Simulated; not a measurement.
All-electron atom: Bk I in [Rn] 5f9 7s2. Method: scalar-relativistic Kohn-Sham, PBE, spin-unpolarised, spherical densities, finite nucleus; Fermi nuclear charge, rms radius 5.82 fm (estimated from 0.836 A^(1/3) + 0.57 fm); hard spherical wall at 8 bohr; computed with a radial shooting solver on a logarithmic mesh with Libxc functionals.

Normalised radial functions P(r) = r R(r), r in bohr:

r	6p
0.0006999	0.0015
0.0009562	0.0025
0.001296	0.0040
0.001756	0.0064
0.00238	0.0103
0.003252	0.0166
0.004407	0.0261
0.005973	0.0405
0.00816	0.0619
0.01106	0.0900
0.01499	0.1236
0.02031	0.1553
0.02775	0.1684
0.03761	0.1363
0.05097	0.0381
0.06963	-0.1151
0.09437	-0.2258
0.1279	-0.1637
0.1733	0.0963
0.2368	0.3180
0.3209	0.1563
0.4349	-0.2928
0.5942	-0.4547
0.8053	0.0067
1.091	0.6524
1.479	0.9084
2.021	0.6962
2.739	0.3479
3.712	0.1146
5.071	0.0218
6.872	0.0021

6p: eigenvalue -23.207 eV, 4 radial nodes at r = 0.0554, 0.157, 0.359, 0.803 bohr, <r> = 1.69 bohr, 90 % of the charge inside 2.46 bohr.

Time and hardware: the calculation behind this took 0.1 s of wall time on one thread (processor not recorded).
